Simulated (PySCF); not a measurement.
I2Zn, quintet, at a GFN2-xTB geometry of the parent state (such geometries of metal compounds can be far from the true shape) (a higher spin typed on purpose: for a closed-shell molecule this is an excited state) (core potentials on I).

PySCF was given this input:
```python
from pyscf import gto, scf, dft

mol = gto.M(
    atom='''
Zn    0.00000000    0.00000000    0.00000000
I    -0.00000000   -0.00000000   -2.44623139
I     0.00000000    0.00000000    2.44623139
''',
    basis='def2-sv(p)',
    ecp={'I': 'def2-sv(p)'},
    spin=4,
    verbose=4,
)

mf = dft.UKS(mol)
mf.xc = 'b3lyp'
mf.kernel()
```

Problem. What does this run give for the dipole moment, nuclear repulsion energy, total energy, Mulliken (on the basis functions themselves) charges in atom order, <S^2>?

Solution. 
```json
{
 "dipole_moment": "0.00 D",
 "nuclear_repulsion_energy": "392.0863 Eh",
 "total_energy": "-2374.476750 Ha",
 "Mulliken (on the basis functions themselves) charges in atom order": "Zn1 -0.49, I2 0.24, I3 0.24",
 "<S^2>": "6.003"
}
```

These values belong to the state on which the SCF converged, which isn't shown to be the lowest.
